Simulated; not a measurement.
All-electron atom: Sg+ in [Rn] 5f11 6d3 7s2 7p3 (not the ground configuration). Calculated with a radial shooting solver on a logarithmic mesh with Libxc functionals: scalar-relativistic Kohn-Sham, PBE, spin-unpolarised, spherical densities, finite nucleus; Fermi nuclear charge, rms radius 5.97 fm (estimated from 0.836 A^(1/3) + 0.57 fm).

Normalised radial functions P(r) = r R(r), r in bohr:

```
   r/bohr * 5f, o 7s (the largest magnitude, 1.23, reaches the edge; | marks zero, & curves that meet)
0.0005551                             *o
  0.00089                             *o
 0.001438                             *o
 0.002306                             * o
 0.003727                             * o
 0.005974                             *o
 0.009655                             &
   0.0156                            o*
  0.02502                           o *
  0.04043                            o|*
  0.06481                             | o*
   0.1047                             | o      *
   0.1679                         o   |              *
   0.2714                             o       *
   0.4351               *             |     o
   0.7031  *                   o      |
    1.127            *             o  |
    1.822                         *   |              o
     2.92                             *            o
     4.72                             *  o
    7.566                             &
```

5f: eigenvalue -68.427 eV, 1 radial node at r = 0.331 bohr, <r> = 0.814 bohr, 90 % of the charge inside 1.23 bohr. 7s: eigenvalue -21.300 eV, 6 radial nodes at r = 0.0116, 0.0496, 0.128, 0.278, 0.568, 1.23 bohr, <r> = 2.42 bohr, 90 % of the charge inside 3.45 bohr.

The calculation behind this took 0.16 s (wall time) on one thread (processor not recorded).
